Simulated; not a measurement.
Program: an electronic-structure code. Geometries: PBE0-D4/def2-TZVP. ΔE: electronic, gas phase. CBS: MP2 limit from def2 TZ/QZ plus the TZ coupled-cluster correction, frozen cores. Each species was taken in one conformer, which may not be the lowest. Close contacts that the SMILES don't draw, and that count in the energies: Cl···B 2.28 Å in `B[SiH2][SiH2]Cl`; Cl···B 2.10 Å in `B[SiH2][SiH2][SiH2]Cl`.

`B[SiH2]B[SiH2]C` + `B[SiH2][SiH2]Cl` → `BB[SiH2]C` + `B[SiH2][SiH2][SiH2]Cl`  (redistribution)

| species | MP2/def2-TZVPP energy (Eh) |
| --- | --- |
| `B[SiH2]B[SiH2]C` | -671.53548 |
| `B[SiH2][SiH2]Cl` | -1066.13317 |
| `BB[SiH2]C` | -381.32044 |
| `B[SiH2][SiH2][SiH2]Cl` | -1356.37560 |

Question: Work out ΔE.

Answer: ΔE = (-381.32044) + (-1356.37560) − (-671.53548) − (-1066.13317) = -0.02739 Eh = -0.75 eV. CCSD(T)/CBS gives -0.71 eV.

Largest T1 diagnostic among the species: 0.015.

The D4 term adds −0.05 eV with B3LYP and −0.02 eV with PBE0; it sums over pairs of atoms, weighted by their polarisabilities, and B3LYP, whose exchange is more repulsive, gets the larger term. In def2-TZVPP, CCSD(T) changes the Hartree–Fock value by −0.15 eV (the triples alone add −0.02 eV) and MP2 changes it by −0.21 eV.

B3LYP here is the variant with VWN-RPA as its local correlation; programs differ in this.

Wall times of runs on species here (10 to 15 atoms): PBE0-D4/def2-TZVPP single point (4 runs), 3.1 to 6.5 s each; CCSD(T)/def2-TZVPP single point (4 runs), 6.9 to 10 min each. They ran on 2 to 4 threads of various AMD EPYC, Arm Neoverse and Intel Xeon processors. The hosts were shared with other jobs. The program was a development build.
